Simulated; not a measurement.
Reactions of `C[SiH2][SiH](O)O`.

Isolated molecules relaxed with PBE0-D4/def2-TZVP; ΔE leaves out vibrations. CCSD(T)/CBS is the MP2 limit (def2-TZVPP, def2-QZVPP) plus CCSD(T) − MP2 in def2-TZVPP, frozen cores. This one scheme is used for every species. DFT in def2-TZVPP. B3LYP here is the variant with VWN-RPA as its local correlation; programs differ in this. No spin–orbit coupling; open shells (•) take unrestricted orbitals. def2 core potentials past Kr. For Ge, Se, Zr outer-core shells are correlated without core-valence functions, which leaves a few kJ/mol of doubt a bond. Scalar relativity is left out up to krypton. One conformer a species, not always the lowest.

```json
{"reaction": "`C[SiH2][SiH](O)O` + `C[SiH2]N` → `C[SiH2]N[SiH](O)O` + `C[SiH3]`", "CCSD(T)/CBS(def2) (kJ/mol)": "?"}
{"reaction": "`C[SiH2][SiH](O)O` + HCl → `O[SiH](O)[SiH2]Cl` + CH₄", "CCSD(T)/CBS(def2) (kJ/mol)": "-104"}
{"reaction": "`C[SiH2][SiH](O)O` + `[OH][Zr]([F])([F])[SeH]` → `C[SiH2][SiH](O)F` + `[OH][Zr]([OH])([F])[SeH]`", "CCSD(T)/CBS(def2) (kJ/mol)": "-3"}
{"reaction": "`C[SiH2][SiH](O)O` + `[NH2][GeH3]` → `O[SiH](O)[NH][GeH3]` + `C[SiH3]`", "CCSD(T)/CBS(def2) (kJ/mol)": "-101"}
{"reaction": "`C[SiH2][SiH](O)O` + `O[SiH2]F` → `O[SiH](O)O[SiH2]F` + `C[SiH3]`", "CCSD(T)/CBS(def2) (kJ/mol)": "-152"}
{"reaction": "`C[SiH2][SiH](O)O` → `C[SiH](O)O` + `[SiH2]`", "CCSD(T)/CBS(def2) (kJ/mol)": "211"}
{"reaction": "`C[SiH2][SiH](O)O` + H–F → `O[SiH](O)[SiH2]F` + CH₄", "CCSD(T)/CBS(def2) (kJ/mol)": "-126"}
{"reaction": "`C[SiH2][SiH](O)O` → `[CH3]`• + `O[SiH](O)[SiH2]`•", "CCSD(T)/CBS(def2) (kJ/mol)": "?"}
{"reaction": "`C[SiH2][SiH](O)O` + NH₃ → `N[SiH](O)O` + `C[SiH3]`", "CCSD(T)/CBS(def2) (kJ/mol)": "-86"}
{"reaction": "`C[SiH2][SiH](O)O` → `C[SiH2]O` + `O[SiH]`", "CCSD(T)/CBS(def2) (kJ/mol)": "?"}
```

Problem. Fill in the missing values. (An estimate is asked.)

Solution. The program gave: `C[SiH2][SiH](O)O` + `C[SiH2]N` → `C[SiH2]N[SiH](O)O` + `C[SiH3]`: -100.2 kJ/mol; `C[SiH2][SiH](O)O` → `[CH3]`• + `O[SiH](O)[SiH2]`•: +373.6 kJ/mol; `C[SiH2][SiH](O)O` → `C[SiH2]O` + `O[SiH]`: +191.8 kJ/mol.

Largest T1 diagnostic: 0.016, for `O[SiH]`.

Wall-clock times of runs on species here (2 to 15 atoms): PBE0-D4/def2-TZVPP single point (24 runs), 0.15 to 13 s each on 2 to 4 threads, plus one NVIDIA H100 GPU for 2 of the runs; MP2/def2-QZVPP single point (14 runs), 4.8 to 42 s each on 2 to 4 threads, plus one NVIDIA H100 GPU for 3 of the runs; CCSD(T)/def2-TZVPP single point (24 runs), 0.25 s to 16 min each on 2 to 4 threads, plus one NVIDIA H100 GPU for 4 of the runs; PBE0-D4/def2-TZVP vibrational analysis (19 runs), 0.9 s to 4.6 min each on 2 to 4 threads. They ran on various AMD EPYC, Arm Neoverse and Intel Xeon processors (where recorded). Some hosts and some GPUs were shared, and the program was a development build.
